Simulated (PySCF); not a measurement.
CHCl, quintet, at a GFN2-xTB geometry of the parent state (a higher spin typed on purpose: for a closed-shell molecule this is an excited state).

Input for PySCF:
```python
from pyscf import gto, scf, dft

mol = gto.M(
    atom='''
C    -1.025550    0.511417    0.049250
Cl    0.466701   -0.163191   -0.013230
H    -1.780622   -0.294258   -0.070584
''',
    basis='pcseg-1',
    charge=0,
    spin=4,
    verbose=4,
)

mf = dft.UKS(mol)
mf.xc = 'b3lyp'
mf.kernel()
```

**Question.** What does this run give for the Mulliken (on the basis functions themselves) charges in atom order, nuclear repulsion energy, dipole moment, HOMO energy, total energy, number of basis functions?

**Answer.** 
```
Quantity                                                                                  Value
------------------------------------------------------------------  ---------------------------
Mulliken (on the basis functions themselves) charges in atom order  C1 -0.21, Cl2 0.16, H3 0.04
nuclear repulsion energy                                                             39.7890 Eh
dipole moment                                                                            0.57 D
HOMO energy                                                                            -1.24 eV
total energy                                                                       -498.4109 Eh
number of basis functions                                                                    37
```

These values belong to the state on which the SCF converged, which isn't shown to be the lowest.
